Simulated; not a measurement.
A nudged elastic band was laid between two geometries of C₃H₅Li (9 atoms, charge 0, multiplicity 1).

All numbers below come from RKS B3LYP-D4/def2-SVP.

```yaml
movable_images: 7
climbing_image: yes
spring: 5.0 eV/Å²
optimiser: quadratic models (default)
start_path: IDPP
force_threshold: 0.05 eV/Å
iteration_limit: 58
end_points: relaxed
```

Image 0:

```xyz
9
Properties=species:S:1:pos:R:3
Li -0.920 0.636 -2.283
C 0.495 0.907 -0.971
C 0.527 0.257 0.212
C -0.492 -0.748 0.694
H 1.359 1.592 -1.082
H 1.338 0.425 0.947
H -1.295 -0.904 -0.053
H -0.037 -1.735 0.900
H -0.976 -0.431 1.636
```

Image 8:

```xyz
9
Properties=species:S:1:pos:R:3
Li 0.733 -1.021 -2.208
C 0.951 0.453 -0.951
C 0.249 0.535 0.200
C -0.778 -0.460 0.680
H 1.640 1.311 -1.069
H 0.384 1.379 0.904
H -1.774 0.001 0.818
H -0.900 -1.298 -0.034
H -0.506 -0.900 1.658
```

Question: What changes between the two ends?

Answer: No bond is made or broken. The dihedral C2–C3–C4–H8 goes from 121 to 0°. The two ends are copies of one structure, up to a mirror image or an exchange of like atoms.

Question: What energy profile does the band end with?

Answer: The forces met the threshold. The highest image is number 4 of 0 to 8, 0.100 eV above the ends, which have the same energy within 2 meV. A vibrational analysis at the climbing image gives one clearly imaginary mode, 214i cm⁻¹: a first-order saddle point.

```csv
image,path coordinate (Å),energy (eV),dihedral C2–C3–C4–H8 (°)
0,0.00,0.000,121
1,0.40,0.014,106
2,0.80,0.049,91
3,1.20,0.085,76
4,1.60,0.100,60
5,2.00,0.085,44
6,2.40,0.049,29
7,2.80,0.014,14
8,3.20,0.000,0
```

Question: What is the geometry of the highest image?

Answer: 
```xyz
9
Properties=species:S:1:pos:R:3
Li 0.093 -0.435 -2.523
C 0.760 0.613 -1.017
C 0.362 0.450 0.262
C -0.665 -0.570 0.731
H 1.515 1.418 -1.108
H 0.772 1.071 1.079
H -1.650 -0.416 0.252
H -0.352 -1.607 0.504
H -0.834 -0.524 1.819
```

Question: What are the harmonic wavenumbers there?

Answer: 214i, 126, 238, 481, 641, 652, 927, 1005, 1022, 1028, 1190, 1323, 1373, 1454, 1463, 1615, 2988, 2993, 3032, 3043, 3090 cm⁻¹.

The run took 120 s on 1 thread of Arm Neoverse V1, on a shared host, peak memory 0.14 GiB.
